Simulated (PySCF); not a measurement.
Species: C₄H₇F₃N (charge +1).
Cartesian coordinates in Å at the GFN2-xTB level; atoms count from 1:
```
atom  x, y, z in Å
F1     2.2158    1.2318    0.7626
C2     1.6688    0.2743    0.0296
F3     2.5481   -0.6996   -0.1493
F4     1.3957    0.8005   -1.1841
C5     0.3675   -0.2452    0.6552
C6    -0.7708    0.7833    0.5644
N7    -1.3293    0.0634   -0.6217
C8    -0.4438   -1.1051   -0.3265
H9     0.5918   -0.6685    1.6335
H10   -1.4502    0.7492    1.4149
H11   -0.4804    1.8160    0.3679
H12   -2.3399   -0.1094   -0.6286
H13   -1.0802    0.5242   -1.5056
H14    0.0914   -1.4938   -1.1935
H15   -0.9888   -1.9132    0.1592
```

The closed-shell SCF was solved with PySCF and density fitting under several settings on one GFN2-xTB geometry (grid level 2 and gas phase unless stated).

```tsv
settings	basis functions	SCF cycles	E (Eh)	HOMO (eV)	LUMO (eV)
PBE0/pcSseg-1	171	12	-510.0779	-14.98	-4.75
PBE0/def2-SVPD	225	12	-509.7795	-15.00	-4.86
HF/6-31G, fitting basis def2-universal-jkfit, energy threshold 1e-06 Eh	86	8	-507.8797	-19.13	-0.64
B3LYP/pcSseg-1	171	12	-510.6046	-14.75	-5.12
HF/3-21G, IEF-PCM chloroform, grid level 1	86	10	-505.4008	-15.15	4.51
PBE0/6-31++G**, IEF-PCM chloroform, energy threshold 1e-06 Eh	186	7	-510.2389	-11.36	-1.13
```

Problem. Estimate the rows for these settings: (1) PBE0/MINI, IEF-PCM chloroform, start guess atom; (2) mPW1PW91/6-31++G**, IEF-PCM benzene, start guess vsap.

Solution. 
| settings | basis functions | SCF cycles | E (Eh) | HOMO (eV) | LUMO (eV) |
| --- | --- | --- | --- | --- | --- |
| PBE0/MINI, IEF-PCM chloroform, start guess atom | 47 | 8 | -506.5133 | -12.09 | -0.23 |
| mPW1PW91/6-31++G**, IEF-PCM benzene, start guess vsap | 186 | 12 | -510.6193 | -12.45 | -2.35 |

Problem. Over all rows, what range does the HOMO–LUMO gap span?

Solution. From 9.63 eV (B3LYP/pcSseg-1) to 19.66 eV (HF/3-21G, IEF-PCM chloroform, grid level 1). The functional of the narrowest has 20 % exact exchange, that of the widest 100 % exact exchange.

Problem. Compare two rows with the functional PBE0: PBE0/6-31++G**, IEF-PCM chloroform, energy threshold 1e-06 Eh and PBE0/MINI, IEF-PCM chloroform, start guess atom. Which energy is lower, and by how much?

Solution. PBE0/6-31++G**, IEF-PCM chloroform, energy threshold 1e-06 Eh (186 functions) lies 3.7256 Eh or 2338 kcal/mol below PBE0/MINI, IEF-PCM chloroform, start guess atom (47 functions).

Cycle counts include a coarse-grid stage where the run had one. All basis functions are spherical, in the Pople sets too. One conformer (not necessarily the lowest) at the GFN2-xTB geometry, without vibrations or thermal averaging.

Cost: 8 timed runs behind this (inputs of 15 atoms) took 6.2 to 59 s of wall time each (median 26 s), on one thread of Arm Neoverse V2 (where recorded). For example: HF/6-31G indirect spin-spin coupling, 6.2 s; HF/3-21G NMR shielding, 10 s; PBE0/pcSseg-1 NMR shielding, 24 s; mPW1PW91/6-31++G** NMR shielding, 28 s; PBE0/6-31++G** indirect spin-spin coupling, 45 s; B3LYP/pcSseg-1 NMR shielding, 59 s. Each time covers all that its run computed. Some hosts were shared with other jobs.
